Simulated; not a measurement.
The input (input.yaml):

```yaml
crystal:
  periodic: [false, false, false]
  atoms:
    - { symbol: Ti, position_ang: [0.0, 0.0, 0.0] }
    - { symbol: O, position_ang: [0.0, 0.0, 2.27] }
    - { symbol: H, position_ang: [-0.9095, -0.2814, 2.6071] }
    - { symbol: Cl, position_ang: [2.2349, 0.0, -0.7892] }
    - { symbol: O, position_ang: [-0.9043, 1.5667, -0.6394] }
    - { symbol: H, position_ang: [-1.8621, 1.336, -0.8617] }
    - { symbol: O, position_ang: [-0.9043, -1.5667, -0.6394] }
    - { symbol: H, position_ang: [-1.359, -2.0324, 0.133] }
    - { symbol: H, position_ang: [1.0489, 1.5818, 0.6306] }
    - { symbol: H, position_ang: [0.8005, 1.2072, 1.6134] }
basis:
  gaussian: { orbitals: def2-SVP }
hamiltonian:
  xc: pbe0
  dispersion: d4
relax:
  f_tol: 0.15
  max_steps: 25
  restrain:
    - { distance: [0, 8], at: 2.9, k: 30.0 }
    - { distance: [9, 1], at: 2.21, k: 30.0 }
    - { distance: [0, 1], at: 1.92, k: 30.0 }
    - { distance: [9, 8], at: 0.66, k: 30.0 }
```

Launched with:

```bash
$ dft run input.yaml --threads 4 --pin off --max-ram 5120MiB --backend cpu --events-out ev --progress --plain --runs-dir out
```

Hardware: 4 threads of Intel(R) Xeon(R) Platinum 8259CL CPU @ 2.50GHz (Skylake/Cascade Lake), with other jobs on the host.

**Question.** Roughly how long does this run take, and how much memory?

**Answer.** 54 s, with a peak of 0.32 GiB, for 11 ionic steps.
